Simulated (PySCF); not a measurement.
H₃B₃Cl₂N₃ (SMILES ClB1N[B]NB(Cl)N1), doublet, at a GFN2-xTB geometry. Base run: SVWN5/STO-3G (PySCF).

The PySCF input:
```python
from pyscf import gto, scf, dft

mol = gto.M(
    atom='''
Cl   -2.712040    0.848324    0.367754
B    -1.236497    0.007581    0.008625
N    -1.254505   -1.298651   -0.539166
B    -0.062099   -2.006280   -0.841216
N     1.172253   -1.358720   -0.575048
B     1.235073   -0.053597   -0.027919
Cl    2.760363    0.712867    0.286840
N     0.019134    0.618165    0.259191
H    -2.153273   -1.724722   -0.713914
H     2.043289   -1.828598   -0.775964
H     0.047945    1.549004    0.649484
''',
    basis='sto-3g',
    charge=0,
    spin=1,
    verbose=3,
)

mf = dft.UKS(mol)
mf.xc = 'lda,vwn'
mf.kernel()
```

The base run was repeated with changes; each row names its change, and settings that it needs were set with it.

```csv
change,ΔE vs base (eV),outcome
base,0.00,converged
charge = 1; multiplicity = 3,-,not converged
charge = 2; multiplicity = 2,-,not converged
charge = 1; multiplicity = 1,6.17,converged
charge = -1; multiplicity = 1,-,not converged
charge = 0; multiplicity = 6,13.05,converged
charge = 0; multiplicity = 4,-,not converged
charge = 1; multiplicity = 3; reference = restricted open-shell,-,not converged
reference = restricted open-shell,0.02,converged
charge = 2; multiplicity = 2; reference = restricted open-shell,-,not converged
```

Open shells are given as the SCF converged; they aren't shown to be the lowest states, and a large step between rows can be another state.

All states are at the same geometry, so the differences are vertical. Another spin state of an ion may lie lower. Anions depend strongly on diffuse functions, and one that lies above the neutral species isn't bound at this level. A row whose <S^2> is well above S(S+1) is a mixture of spin states.
